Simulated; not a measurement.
Reactions of `[BH2][Zn][OH]`.

Isolated molecules relaxed with PBE0-D4/def2-TZVP; ΔE leaves out vibrations. CCSD(T)/CBS adds triple-zeta CCSD(T) − MP2 to the extrapolated MP2 energy (def2 sets, frozen cores). This one scheme is used for every species. DFT in def2-TZVPP. Scalar relativity is left out up to krypton. One conformer a species, not always the lowest.

| reaction | r2SCAN-D4 (kcal/mol) | ωB97M-V (kcal/mol) |
| --- | --- | --- |
| `[BH2][Zn][OH]` + SiH₄ → `[BH2][Zn][SiH3]` + H₂O | 9.8 | 8.7 |
| `[BH2][Zn][OH]` + `O[SiH3]` → `[OH][Zn][O][SiH3]` + BH₃ | -12.3 | -12.6 |
| `[BH2][Zn][OH]` + `N[Si](F)(F)[SiH3]` → `B[Si](F)(F)[SiH3]` + `[NH2][Zn][OH]` | 20.9 | 22.4 |
| `[BH2][Zn][OH]` + `O=C[SiH2]F` → `O=C[SiH2][Zn][OH]` + `BF` | -16.7 | -16.4 |
| `[BH2][Zn][OH]` + `NB1OC1F` → `BB1OC1F` + `[NH2][Zn][OH]` | 19.5 | 21.8 |
| `[BH2][Zn][OH]` + `[CH3][Zn][CH2]S` → `[OH][Zn][SH]` + `B[CH2][Zn][CH3]` | -51.9 | -51.1 |
| `[BH2][Zn][OH]` + `CB[SiH3]` → `[OH][Zn][SiH3]` + `BBC` | -15.0 | -14.1 |
| `[BH2][Zn][OH]` + `N[SiH2]F` → `[BH2][Zn][NH2]` + `O[SiH2]F` | -2.3 | -2.0 |
| `[BH2][Zn][OH]` + `CC` → `[BH2][Zn][CH2]C` + H₂O | 23.9 | 22.0 |
| `[BH2][Zn][OH]` + `[SiH3]S` → `[BH2][Zn][S][SiH3]` + H₂O | -14.5 | -14.7 |

Give the CCSD(T)/CBS values in the same order. (Estimate.)

The program gave: 9.0, -15.3, 19.7, -15.7, 18.8, -52.3, -13.6, -2.0, 21.9, -15.7 kcal/mol.

Largest T1 diagnostic: 0.017, for `O=C[SiH2][Zn][OH]`.

Wall-clock times of runs on species here (3 to 11 atoms): PBE0-D4/def2-TZVPP single point (28 runs), 0.2 to 4.7 s each; PBE0-D4/def2-TZVP vibrational analysis (24 runs), 0.8 s to 2.5 min each. They ran on 2 to 4 threads of various AMD EPYC, Arm Neoverse and Intel Xeon processors (where recorded). Some hosts were shared, and the program was a development build.
